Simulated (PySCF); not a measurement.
[Tl(CN)4]− at several levels of theory

Computed with PySCF 2.14.0 (density fitting, no spin-orbit coupling) at the geometry relaxed with PBE0:

```xyz
9
[Tl(CN)4]− (singlet)
Tl    0.0000    0.0000    0.0000
C     1.2677    1.2677    1.2677
N     1.9385    1.9385    1.9385
C    -1.2677   -1.2677    1.2677
N    -1.9385   -1.9385    1.9385
C     1.2677   -1.2677   -1.2677
N     1.9385   -1.9385   -1.9385
C    -1.2677    1.2677   -1.2677
N    -1.9385    1.9385   -1.9385
```

```tsv
level	basis	state	HOMO (eV)	gap (eV)	charge on Tl1 (e)	dipole about the centre of mass (D)	largest force component (eV/Å)
PBE0	Tl def2-SVP with ECP60, C def2-SVP, N def2-SVP	singlet	-5.90	8.69	0.44	0.00	0.00
HF	the same	singlet	-9.37	15.43	0.96	0.00	1.98
BLYP	the same	singlet	-4.09	6.07	0.16	0.00	0.91
```

Charges are Mulliken's, which hang on the basis. The relaxation used the grid (50, 194), these runs (75, 302) or, all-electron (x2c bases, spin-free X2C Hamiltonian), (99, 590).

Question: What does PBE0 with Tl def2-TZVP with ECP60, C def2-TZVP, N def2-TZVP give here?

Answer: state singlet, HOMO (eV) -6.13, gap (eV) 8.44, charge on Tl1 (e) 0.60, dipole about the centre of mass (D) 0.00, largest force component (eV/Å) 0.55. Time: 35 s on 4 threads of AMD EPYC (Zen 3), on a shared host, from free ions and atoms.

In the first row's basis the gap widens with exact exchange: 6.1 eV for BLYP (none); 8.7 eV for PBE0 (a fixed share); 15.4 eV for Hartree–Fock (rising or full at long range).
